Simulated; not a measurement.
Species: Ac5+. Configuration: [Hg] 6p4. Method: scalar-relativistic Kohn-Sham, PBE, spin-polarised, spherical densities, finite nucleus; open shells are filled with parallel spins first (spin-orbit coupling, left out, can overturn this in heavy ions); Fermi nuclear charge, rms radius 5.6697 fm; computed with a radial shooting solver on a logarithmic mesh with Libxc functionals.

Normalised radial functions P(r) = r R(r), r in bohr:

r         6s down    6p up  6p down
0.001812   0.0864   0.0051   0.0051
0.002813   0.1074   0.0102   0.0103
0.004368   0.1235   0.0203   0.0203
0.006783   0.1228   0.0391   0.0391
0.01053    0.0870   0.0711   0.0713
0.01635   -0.0005   0.1171   0.1174
0.02539   -0.1243   0.1601   0.1604
0.03943   -0.1902   0.1466   0.1470
0.06122   -0.0526   0.0072   0.0072
0.09505    0.2248  -0.1978  -0.1982
0.1464     0.1619  -0.1525  -0.1527
0.2273    -0.3142   0.2333   0.2339
0.353     -0.1234   0.2004   0.2004
0.5481     0.5421  -0.4056  -0.4068
0.851     -0.0567  -0.2157  -0.2131
1.321     -0.9565   0.7019   0.7045
2.052     -0.6329   0.7905   0.7858
3.186     -0.1104   0.2343   0.2406
4.946     -0.0035   0.0152   0.0165

6s down: eigenvalue -85.750 eV, 5 radial nodes at r = 0.0163, 0.0666, 0.171, 0.379, 0.833 bohr, <r> = 1.54 bohr, 90 % of the charge inside 2.17 bohr. 6p up: eigenvalue -65.051 eV, 4 radial nodes at r = 0.0622, 0.177, 0.411, 0.946 bohr, <r> = 1.82 bohr, 90 % of the charge inside 2.57 bohr. 6p down: eigenvalue -63.164 eV, 4 radial nodes at r = 0.0622, 0.177, 0.411, 0.944 bohr, <r> = 1.83 bohr, 90 % of the charge inside 2.59 bohr.

The run behind this needed 0.25 s (wall time) on one thread (processor not recorded).
